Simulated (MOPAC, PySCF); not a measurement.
Sn17H36 nanodot, neutral singlet in the gas phase. In the def2 sets core potentials replace the inner electrons of Sn.

Z-matrix (Å, degrees):
```
Sn
Sn 1 2.8508
Sn 2 2.8228 1 113.16
H 3 1.7296 2 111.78 1 57.67
H 3 1.7297 4 108.51 2 123.39
H 3 1.7327 4 108.41 5 117.53
H 4 2.4160 3 147.75 5 83.92
Sn 7 1.7297 4 129.88 3 -21.99
H 8 1.7296 7 108.47 4 -58.79
H 8 1.7332 9 108.47 7 117.48
H 9 2.3034 8 142.05 7 74.52
Sn 11 1.7296 9 146.66 8 9.67
H 12 1.7297 11 108.50 9 -85.08
H 12 1.7330 11 108.49 9 157.40
Sn 2 2.8230 3 105.13 4 -67.44
H 15 1.7295 2 111.82 3 64.06
H 15 1.7297 16 108.49 2 -123.49
H 15 1.7328 16 108.47 17 -117.60
H 16 2.3792 15 140.76 17 -70.10
Sn 19 1.7297 16 139.86 15 -0.33
H 20 1.7296 19 108.49 16 70.58
H 20 1.7331 21 108.40 19 -117.47
H 21 2.3762 20 140.92 19 -72.11
Sn 23 1.7295 21 139.50 20 2.74
H 24 1.7297 23 108.49 21 68.53
H 24 1.7330 23 108.42 21 -173.92
Sn 2 2.8231 3 104.80 4 -177.48
H 27 1.7295 2 111.75 3 -62.84
H 27 1.7296 28 108.52 2 123.61
H 27 1.7330 28 108.44 29 117.57
H 28 2.3819 27 139.53 29 68.72
Sn 31 1.7297 28 141.11 27 2.86
H 32 1.7295 31 108.51 28 -72.31
H 32 1.7332 33 108.40 31 117.50
H 33 2.3714 32 139.35 31 69.09
Sn 35 1.7296 33 141.43 32 2.58
H 36 1.7297 35 108.47 33 -71.98
H 36 1.7329 35 108.43 33 170.47
Sn 24 2.8234 23 111.78 21 -55.11
Sn 39 2.8233 24 104.72 23 -63.42
H 40 1.7296 39 111.72 24 62.74
H 40 1.7297 41 108.49 39 -123.64
H 40 1.7329 41 108.43 42 -117.57
H 41 2.3864 40 138.64 42 -67.99
Sn 44 1.7298 41 141.46 40 -2.84
H 45 1.7298 44 108.44 41 71.74
H 45 1.7329 46 108.42 44 -117.53
H 46 2.3761 45 139.56 44 -70.02
Sn 48 1.7297 46 141.66 45 -0.96
H 49 1.7298 48 108.44 46 71.49
H 49 1.7328 48 108.46 46 -170.94
Sn 49 2.8234 48 111.87 46 -52.00
Sn 45 2.8236 46 111.85 48 53.62
```
Charge 0, multiplicity 1.

All levels are single points at this geometry (PBE-D3(BJ)/def2-SVP); Pople sets use spherical d functions. Orbital energies aren't observables, and empty levels follow the basis.

PM7 in MOPAC gives gap (eV) = 5.79.

Task: Estimate the gap (eV) from each of these levels: B3LYP-D3(BJ)/def2-SVP in PySCF; PBE-D3(BJ)/def2-SVP in PySCF; AM1 in MOPAC; PM3 in MOPAC; PM6 in MOPAC.

Result: 
```csv
level,gap (eV)
B3LYP-D3(BJ)/def2-SVP in PySCF,3.86
PBE-D3(BJ)/def2-SVP in PySCF,2.82
AM1 in MOPAC,8.67
PM3 in MOPAC,6.41
PM6 in MOPAC,6.61
```
